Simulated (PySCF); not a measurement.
## NMR problem set

Computational details: NMR shieldings at PBE0/pcSseg-1/GIAO, GFN2-xTB structure, in PySCF 2.14 (in vacuum, equivalent nuclei averaged, non-relativistic Hamiltonian, a single conformation).

Shifts are taken against calculated references (same method and geometry level): TMS for 1H (σref 31.72), 13C (σref 186.93). Splittings of carbon signals by F and P are missing where no couplings were computed. Where no couplings were computed, multiplicities follow the n + 1 count of equivalent neighbours, and m marks all less simple cases (inequivalent or close neighbours, rings, F or P nearby). Shifts are as computed. Against solution values, carbons near 30 ppm lie about +3 ppm off and those near 130 ppm about +5 ppm. Of 1211 compounds with measured shifts, 218 miss one by over three times the rms of a fit or turn the order of signals round; such compounds aren't used in these exercises.

Q: C5H5F3O. 1H NMR (600 MHz, computed): δ 10.50 (s, 1H), 6.86 (m, 1H), 2.01 (s, 3H). 13C{1H} NMR (computed): δ 195.4 (CH), 155.7 (C), 140.2 (CH), 131.6 (C), 19.8 (CH3). Give a structure.

A: `FC(/C=C(/C)C=O)(F)F`. Rings plus π bonds: 2 (no ring in the answer). 5 carbon signals for 5 carbons: no two carbons are equivalent. Carbon types of the structure: 2 × C, 2 × CH, 1 × CH3, which accounts for all hydrogens. δC 155.7: α carbon of a C=C–C=O unit; as expected for a trigonal carbon in a double bond. δC 140.2: β carbon of a C=C–C=O unit; conjugation with the carbonyl draws π density from the β position. δC 131.6: CF3 carbon; 3 electronegative neighbours deshield it. δH 10.50: hydrogen on an aldehyde carbonyl carbon; the formyl region, downfield of aromatic protons.

The data come from this structure; uniqueness wasn't tested.

Q: C4H10O2Si. 1H NMR (500 MHz, computed): δ 6.53 (m, 1H), 5.05 (q, 1H), 4.89 (m, 1H), 4.45 (m, 1H), 3.79 (s, 3H), 0.11 (d, 3H). 13C{1H} NMR (computed): δ 149.2 (CH), 100.3 (CH2), 50.4 (CH3), -1.6 (CH3). Identify the compound.

A: SMILES C[Si@H](OC=C)OC. Rings plus π bonds: 1 (no ring in the answer). 4 carbon signals for 4 carbons: no two carbons are equivalent. Carbon types of the structure: 1 × CH, 1 × CH2, 2 × CH3, leaving 1 H on heteroatoms. δC 149.2: alkene carbon bearing oxygen; an sp2 carbon further deshielded by the attached heteroatom. δC 100.3: β carbon of an enol-ether or enamine type C=C; the O or N lone pair pushes π density onto this β carbon and shields it. δC -1.6: methyl carbon bonded to Si; an electropositive neighbour leaves it electron-rich and shielded. δH 3.79: hydrogen on a methyl carbon bonded to O; its carbon carries O, hence the downfield position.

The data come from this structure; uniqueness wasn't tested.

Q: C5H5F3O. 1H NMR (500 MHz, computed): δ 6.78 (m, 1H), 6.59 (m, 1H), 6.40 (m, 1H), 6.31 (m, 1H), 5.35 (m, 1H). 13C{1H} NMR (computed): δ 139.4, 138.4, 121.5, 121.0, 92.9. What is it?

A: `InChI=1S/C5H5F3O/c6-4-2-1-3(9-4)5(7)8/h1-5H/t3-,4-/m0/s1`. Rings plus π bonds: 2 (1 ring in the answer). 5 carbon signals for 5 carbons: no two carbons are equivalent. Carbon types of the structure: 5 × CH, which accounts for all hydrogens. δC 139.4, 138.4: alkene CH; the olefinic region. δC 121.5: allylic sp3 CH bonded to F and O; 2 electronegative neighbours deshield it. δC 121.0: sp3 CH bonded to 2 F; 2 electronegative neighbours deshield it. δC 92.9: allylic sp3 CH bonded to O; deshielded by the electronegative neighbour.

The shifts were computed for this structure.

Q: C5H5F3O. 1H NMR (600 MHz, computed): δ 6.58 (m, 1H), 6.05 (m, 2H), 6.02 (m, 1H), 5.65 (m, 1H). 13C{1H} NMR (computed): δ 165.4 (C), 132.5 (CH), 122.7 (C), 121.7 (CH2), 103.2 (CH2). Identify the compound.

A: SMILES C=CC(OCF)=C(F)F. The formula gives 2 degrees of unsaturation (no ring in the answer). 5 carbon signals for 5 carbons: no two carbons are equivalent. Carbon types of the structure: 2 × C, 1 × CH, 2 × CH2, which accounts for all hydrogens. δC 132.5: alkene CH; an sp2 carbon of a C=C bond. δC 122.7: alkene carbon bearing oxygen; an sp2 carbon of a C=C bond. δC 121.7: terminal =CH2 carbon; an sp2 carbon of a C=C bond. δC 103.2: sp3 CH2 bonded to F and O; 2 electronegative neighbours deshield it.

The data come from this structure; uniqueness wasn't tested.

Cost: 4 timed runs behind this (PBE0/pcSseg-1 NMR shielding; inputs of 14 to 17 atoms) took 37 to 55 s of wall time each, on one thread of Arm Neoverse N1 (where recorded). Some hosts were shared with other jobs.
